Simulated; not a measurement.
Reactions of `[AlH2][SiH]([SiH3])[SiH3]`.

Gas-phase electronic energies from the program, PBE0-D4/def2-TZVP geometries. CCSD(T)/CBS adds triple-zeta CCSD(T) − MP2 to the extrapolated MP2 energy (def2 sets, frozen cores). This one scheme is used for every species. For Ge outer-core shells are correlated without core-valence functions, which leaves a few kJ/mol of doubt a bond. Scalar relativity is left out up to krypton. One conformer a species, not always the lowest. Close contacts that the SMILES don't draw, and that count in the energies: H···Al 2.01 Å in `[AlH2][SiH2][SiH2][SiH3]`.

Problem. Order these by ΔE at CCSD(T)/CBS, lowest first. (Best estimate.)
A. `[AlH2][SiH]([SiH3])[SiH3]` + HCl → `[AlH2][SiH]([SiH3])Cl` + SiH₄
B. `[AlH2][SiH]([SiH3])[SiH3]` + `[OH][Ge][Cl]` → `[SiH3][O][Ge][Cl]` + `[AlH2][SiH2][SiH3]`
C. `[AlH2][SiH]([SiH3])[SiH3]` + `N[SiH2]CF` → `FC[SiH]([SiH3])[SiH3]` + `N[SiH2][AlH2]`
D. `[AlH2][SiH]([SiH3])[SiH3]` + `NB1B[SiH2]1` → `N[SiH]([AlH2])[SiH3]` + `[SiH3]B1B[SiH2]1`
E. `[AlH2][SiH]([SiH3])[SiH3]` + `N=C(F)F` → `N=[C](F)[AlH2]` + `F[SiH]([SiH3])[SiH3]`
F. `[AlH2][SiH]([SiH3])[SiH3]` → `[AlH2][SiH2][SiH2][SiH3]`

Solution. E (-142.2 kJ/mol), B (-78.1 kJ/mol), A (-67.6 kJ/mol), F (-0.5 kJ/mol), C (+38.6 kJ/mol), D (+77.6 kJ/mol).

Largest T1 diagnostic: 0.015, for `NB1B[SiH2]1`.

Wall-clock times of runs on species here: PBE0-D4/def2-TZVP vibrational analysis (14 runs), 1.5 s to 4.7 min each. They ran on 2 to 4 threads of various AMD EPYC, Arm Neoverse and Intel Xeon processors (where recorded). Some shared hosts; development build.
